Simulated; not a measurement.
Question: All-electron atom: Ac37+ in [Kr] 4d10 4f6. Calculated with a radial shooting solver on a logarithmic mesh with Libxc functionals: scalar-relativistic Kohn-Sham, PBE, spin-polarised, spherical densities, finite nucleus; open shells are filled with parallel spins first (spin-orbit coupling, left out, can overturn this in heavy ions); Fermi nuclear charge, rms radius 5.6697 fm. Some entries of the table are withheld. Estimate them.

| orbital | occ. | eigenvalue (eV) | <1/r> (bohr^-1) | <r> (bohr) |
|---|---|---|---|---|
| 1s down | 1 | -108394.0 | 115.7 | 0.01433 |
| 1s up | 1 | -108394.0 | 115.7 | 0.01433 |
| 2s up | 1 | -21152.33 | 27.25 | 0.06021 |
| 2s down | 1 | -21152.00 | 27.25 | 0.06020 |
| 2p up | 3 | -17997.65 | 23.16 | 0.05562 |
| 2p down | 3 | -17997.37 | 23.16 | 0.05561 |
| 3s up | 1 | -6310.530 | 10.10 | 0.1548 |
| 3s down | 1 | -6301.662 | 10.12 | 0.1547 |
| 3p up | 3 | -5424.725 | 8.944 | 0.1581 |
| 3p down | 3 | -5415.443 | 8.957 | 0.1579 |
| 3d up | 5 | -4619.236 | 8.327 | 0.1435 |
| 3d down | 5 | -4612.112 | 8.338 | 0.1433 |
| 4s up | 1 | -2506.151 | 4.588 | 0.3253 |
| 4s down | 1 | -2493.599 | 4.577 | 0.3258 |
| 4p up | 3 | -2200.296 | (1) | 0.3439 |
| 4p down | 3 | -2188.621 | (2) | 0.3445 |
| 4d up | 5 | -1887.618 | 3.799 | 0.3485 |
| 4d down | 5 | -1875.982 | 3.786 | 0.3494 |
| 4f up | 6 | -1571.320 | 3.528 | 0.3292 |
| 4f down | 0 | -1557.667 | 3.519 | 0.3303 |

Answer: 
(1) 4p up <1/r> (bohr^-1): 4.124
(2) 4p down <1/r> (bohr^-1): 4.113

Run time: the run behind this took 0.2 s of wall time on one thread (processor not recorded).
